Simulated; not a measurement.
All-electron atom: Er4+ in [Xe] 4f10. Calculated with a radial shooting solver on a logarithmic mesh with Libxc functionals: scalar-relativistic Kohn-Sham, SCAN, spin-polarised, spherical densities, finite nucleus; open shells are filled with parallel spins first (spin-orbit coupling, left out, can overturn this in heavy ions); meta-GGA in the generalised Kohn-Sham scheme; Fermi nuclear charge, rms radius 5.2516 fm.

Normalised radial functions P(r) = r R(r), r in bohr:

```
   r/bohr * 5s down, o 5p down, + 4f up (the largest magnitude, 1.19, reaches the edge; | marks zero, & curves that meet)
 0.001463                             & *
 0.002218                             & *
 0.003362                             &  *
 0.005097                             &  *
 0.007726                             +o  *
  0.01162                             + o *
  0.01761                             + *o
   0.0267                            *+   o
  0.04047                        *    +    o
  0.06135                       *     |+  o
  0.09226                            &| +
   0.1399                      o      |     +*
    0.212                        o    |     *      +
   0.3214                    *        |      o              +
   0.4872                   *         |         o                +
   0.7326                      o      |           *          +
    1.111       o                     |             +         *
    1.684            o                |     +       *
    2.552                       o     | +*
    3.869                            o&
```

5s down: eigenvalue -99.955 eV, 4 radial nodes at r = 0.0246, 0.0975, 0.254, 0.601 bohr, <r> = 1.21 bohr, 90 % of the charge inside 1.74 bohr. 5p down: eigenvalue -71.719 eV, 3 radial nodes at r = 0.0878, 0.257, 0.644 bohr, <r> = 1.39 bohr, 90 % of the charge inside 2.01 bohr. 4f up: eigenvalue -58.168 eV, 0 radial nodes, <r> = 0.720 bohr, 90 % of the charge inside 1.20 bohr.

Timing: the calculation behind this took 0.23 s on one thread (processor not recorded).
